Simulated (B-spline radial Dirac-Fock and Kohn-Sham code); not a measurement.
Np²⁰⁺: eigenvalues, ΔSCF and the reference

System: neptunium as Np²⁰⁺, configuration [Xe] 4f14 5d5.

The density-functional columns are spherical, spin-unpolarised Dirac-Kohn-Sham results without Breit or QED terms: −ε is minus the orbital energy of the initial state and ΔSCF the difference of two total energies. The reference in the last column comes from Dirac-Fock energy differences between relaxed states, corrected for Breit and QED terms. All numbers are from a radial atomic solver, in eV; a selection of levels is shown. The Kohn-Sham columns are given as differences from the reference. For the 1s level of heavy atoms much of the gap between ΔSCF and the reference is the Breit and QED part, -764.7 eV here; for other levels the error of the functional can be larger.

| level | LDA −ε − DF | LDA ΔSCF − DF | Dirac-Fock |
| --- | --- | --- | --- |
| 1s | -32.7 | +762.0 | 119120.2 |
| 2s | -195.0 | -33.4 | 22887.1 |
| 2p1/2 | -119.8 | +89.5 | 22055.4 |
| 2p3/2 | -163.2 | +0.3 | 18063.9 |
| 3s | -126.2 | -70.3 | 6196.5 |
| 3p1/2 | -101.2 | -41.1 | 5821.1 |
| 3p3/2 | -103.0 | -50.4 | 4889.8 |
| 3d3/2 | -77.9 | -16.1 | 4301.0 |
| 3d5/2 | -81.0 | -21.7 | 4115.6 |
| 4s | -77.3 | -47.8 | 1946.2 |
| 4p1/2 | -66.4 | -36.8 | 1775.7 |
| 4p3/2 | -65.1 | -37.7 | 1527.9 |
| 4d3/2 | -49.6 | -22.0 | 1255.8 |
| 4d5/2 | -49.4 | -22.4 | 1210.2 |
| 4f5/2 | -28.7 | -0.7 | 851.9 |
| 4f7/2 | -29.1 | -1.4 | 840.2 |
| 5s | -27.0 | -9.7 | 751.8 |
| 5p1/2 | -18.9 | -2.0 | 678.7 |
| 5p3/2 | -19.4 | -3.8 | 612.8 |
| 5d | -12.8 | +1.8 | 499.3 |

Values without a named source are computed, but for edge energies of neutral atoms, which are taken from tables.
